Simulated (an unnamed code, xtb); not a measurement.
PBE against PBE0 for Cl2H4OSi2 (SMILES O[Si]([SiH3])(Cl)Cl), multiplicity 1. Each level is taken at its own relaxed geometries (xtb for GFN2-xTB; the unnamed code for the rest; where no basis is named, def2-TZVP; DFT functionals carry a dispersion term only where D3 is named).

The structure compared is the lowest at PBE0 among those that both levels reach and that pass the checks made (modes over 15 cm⁻¹, clear bonding, no singlet with degenerate open orbitals and, where defined, T1 under 0.022 for singlets or 0.03 for open shells and <S²> within 0.1 of the pure value). Its geometry at PBE:

```xyz
9

O     -1.3441    -0.5505    -1.3037
Si    -0.7814    -0.1871     0.2009
Si     1.4751     0.4076     0.0201
Cl    -1.0182    -1.8126     1.4680
Cl    -1.8891     1.3603     1.0272
H     -2.2754    -0.8154    -1.3858
H      2.2467    -0.7340    -0.5575
H      1.9827     0.7225     1.3889
H      1.6037     1.6093    -0.8582
```
Charge 0, spin multiplicity 1.

| quantity | GFN2-xTB | PBE | PBE0 |
|---|---|---|---|
| lost O–H, Si–H, Si–H; formed O–H, O–H, Si–H (bonds: 2 Cl–Si, 2 H–O, 2 H–Si, 1 O–Si, 1 Si–Si) (C1) above O[Si]([SiH3])(Cl)Cl (Cs) (kcal/mol) | - | 55.4 | … |
| mean Cl–Si bond (Å) | 2.040 | 2.075 | … |
| mean O–H bond (Å) | 0.957 | 0.972 | … |
| mean O–Si bond (Å) | 1.621 | 1.647 | … |
| mean Si–H bond (Å) | 1.465 | 1.494 | … |
| mean Si–Si bond (Å) | 2.306 | 2.341 | … |
| highest mode (cm⁻¹) | 3588 | 3733 | … |
| harmonic zero-point energy (kcal/mol) | 25.39 | 26.08 | … |

**Question.** Estimate the withheld PBE0 values from the levels shown.

**Answer.** 
- lost O–H, Si–H, Si–H; formed O–H, O–H, Si–H (bonds: 2 Cl–Si, 2 H–O, 2 H–Si, 1 O–Si, 1 Si–Si) (C1) above O[Si]([SiH3])(Cl)Cl (Cs) (kcal/mol), PBE0: 60.6
- mean Cl–Si bond (Å), PBE0: 2.057
- mean O–H bond (Å), PBE0: 0.960
- mean O–Si bond (Å), PBE0: 1.628
- mean Si–H bond (Å), PBE0: 1.485
- mean Si–Si bond (Å), PBE0: 2.331
- highest mode (cm⁻¹), PBE0: 3896
- harmonic zero-point energy (kcal/mol), PBE0: 27.02

PBE − PBE0: lost O–H, Si–H, Si–H; formed O–H, O–H, Si–H (bonds: 2 Cl–Si, 2 H–O, 2 H–Si, 1 O–Si, 1 Si–Si) (C1) above O[Si]([SiH3])(Cl)Cl (Cs) (kcal/mol) -5.2; mean Cl–Si bond (Å) +0.018; mean O–H bond (Å) +0.012; mean O–Si bond (Å) +0.019; mean Si–H bond (Å) +0.009; mean Si–Si bond (Å) +0.010; highest mode (cm⁻¹) -163; harmonic zero-point energy (kcal/mol) -0.94.

A dash: that level gave no like point that passes the checks.

Energy differences are electronic, without zero-point terms. The ab initio and DFT runs are restricted. Only some starts were tried; other isomers or loose complexes may lie lower. Modes are matched by rank, not by symmetry. 

PBE0 is itself an approximate functional, so these are differences between two approximations. Differences are taken before rounding.
Bonds are judged by distance (1.2 times the sum of covalent radii, 1.32 for bridging hydrogen, 1.5 where pieces are held stiffly; atoms across a flat four-ring of two O, N, S or halogen bridges, and doubly bridged s-block atoms, are not joined).
